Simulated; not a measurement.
Species: Es0.4+. Configuration: [Xe] 4f14 5d10 5f11 6s1.6 6p6 7s2 (fractional occupations, a model configuration). All-electron calculation, Dirac Kohn-Sham, PBE, spin-unpolarised, spherical densities, point nucleus; open shells are shared between the two j in proportion to 2j + 1. Program: a radial shooting solver on a logarithmic mesh with Libxc functionals.

Spin-orbit splittings of the eigenvalues, e(l+1/2) - e(l-1/2), with zeta = 2 splitting/(2l+1) and mean radii in bohr:

shell  occ.  splitting (eV)  zeta (eV)  <r> j=l-1/2  <r> j=l+1/2
2p        6            5558       3705      0.04023      0.05148
3p        6            1305      870.3       0.1228       0.1430
3d       10           252.3      100.9       0.1227       0.1285
4p        6           352.7      235.2       0.2808       0.3193
4d       10           62.85      25.14       0.3133       0.3243
4f       14           17.34      4.955       0.3076       0.3129
5p        6           90.44      60.29       0.5964       0.6776
5d       10           13.38      5.353       0.7427       0.7706
5f       11           1.810     0.5172        1.122        1.166
6p        6           14.01      9.339        1.423        1.700

Run time: the run behind this took 0.25 s (wall time) on one thread (processor not recorded).
